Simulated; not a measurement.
The hassium ion Hs+ inside a hard spherical wall (all orbitals vanish at R), configuration held at [Rn] 5f14 6d5 7s2 and not refilled when levels cross. All-electron calculation, scalar-relativistic Kohn-Sham, PBE, spin-unpolarised, spherical densities, point nucleus. Program: a radial shooting solver on a logarithmic mesh with Libxc functionals. Eigenvalues in eV, with the zero of energy where the potential of the charges vanishes at infinity; a dash marks a level that is unbound or too diffuse for the functional's potential to be trusted. A positive occupied level is held by the wall or, in an anion where self-interaction has pushed it up, behind a barrier. The pressure on the wall is -dE/dV.

| R (bohr) | E (hartree) | kinetic (hartree) | e(6p) | e(5f) | e(7s) | e(6d) | e(7p, empty) | e(7d, empty) | pressure (GPa) |
|---|---|---|---|---|---|---|---|---|---|
| free | -42624.6173 | 55473.630 | -56.918 | -52.869 | -15.790 | -14.088 | -7.175 | - | 0 |
| 15 | -42624.6173 | 55473.630 | -56.918 | -52.869 | -15.790 | -14.088 | -7.175 | - | < 0.0001 |
| 12 | -42624.6173 | 55473.630 | -56.918 | -52.869 | -15.790 | -14.088 | -7.174 | -1.952 | < 0.0001 |
| 10 | -42624.6173 | 55473.630 | -56.917 | -52.868 | -15.789 | -14.087 | -7.162 | -1.565 | 0.000324 |
| 8 | -42624.6170 | 55473.635 | -56.900 | -52.850 | -15.775 | -14.072 | -7.040 | -0.383 | 0.0217 |
| 7 | -42624.6153 | 55473.656 | -56.832 | -52.780 | -15.716 | -14.011 | -6.764 | 1.052 | 0.172 |
| 6 | -42624.6054 | 55473.756 | -56.553 | -52.486 | -15.461 | -13.763 | -5.954 | 3.912 | 1.35 |
| 2 | -42604.9571 | 55559.467 | 0.063 | 6.596 | 117.50 | 61.636 | 184.20 | 260.05 | 29100 |

Timing: 8 timed runs behind this took 0.26 to 0.3 s of wall time each (median 0.29 s), on one thread (processor not recorded).
